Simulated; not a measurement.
Reactions of `O[SiH2][SiH2][GeH3]`.

Isolated molecules relaxed with PBE0-D4/def2-TZVP; ΔE leaves out vibrations. CCSD(T)/CBS adds triple-zeta CCSD(T) − MP2 to the extrapolated MP2 energy (def2 sets, frozen cores). This one scheme is used for every species. For Ge, Se outer-core shells are correlated without core-valence functions, which leaves a few kJ/mol of doubt a bond. Scalar relativity is left out up to krypton. Each species was taken in one conformer, which may not be the lowest.

```csv
reaction,HF/CBS(def2) (kJ/mol),CCSD(T)/CBS(def2) (kJ/mol)
`O[SiH2][SiH2][GeH3]` + `CO[SiH](O)F` → `CO[SiH](F)[O][GeH3]` + `O[SiH2][SiH3]`,-43,-13
`O[SiH2][SiH2][GeH3]` + NH₃ → `N[SiH2][GeH3]` + `O[SiH3]`,-58,-35
`O[SiH2][SiH2][GeH3]` + `C[SeH]` → `C[Se][SiH2]O` + `[SiH3][GeH3]`,-70,-67
`O[SiH2][SiH2][GeH3]` + `[SiH3][GeH2][SiH2][GeH2][GeH3]` → `[GeH3][SiH2][GeH2][SiH2][GeH2][GeH3]` + `O[SiH2][SiH3]`,9,-1
`O[SiH2][SiH2][GeH3]` + `[SiH3][GeH3]` → `[GeH3][SiH2][SiH2][SiH2][GeH3]` + H₂O,103,56
`O[SiH2][SiH2][GeH3]` + `[SiH3][SiH2]S` → `O[SiH2]S[SiH2][SiH3]` + `[SiH3][GeH3]`,-77,-77
`O[SiH2][SiH2][GeH3]` + `N[SiH2][SiH2]Cl` → `O[SiH2][SiH2][SiH2]Cl` + `N[SiH2][GeH3]`,5,4
`O[SiH2][SiH2][GeH3]` + CH₃OH → `CO[SiH2][SiH2]O` + GeH₄,-80,-53
`O[SiH2][SiH2][GeH3]` + H₂S → `O[SiH2][SiH2]S` + GeH₄,-39,-33
`O[SiH2][SiH2][GeH3]` + `CN[SiH2]F` → `C[N]([GeH3])[SiH2]F` + `O[SiH2][SiH3]`,11,17
```

Largest T1 diagnostic: 0.013, for `[GeH3][SiH2][SiH2][SiH2][GeH3]`.

Wall-clock times of runs on species here: PBE0-D4/def2-TZVP vibrational analysis (17 runs), 0.8 s to 3.3 min each. They ran on 2 to 4 threads of various AMD EPYC and Arm Neoverse processors (where recorded), plus one NVIDIA H100 GPU for 2 of the runs. Some shared hosts and GPUs; development build.
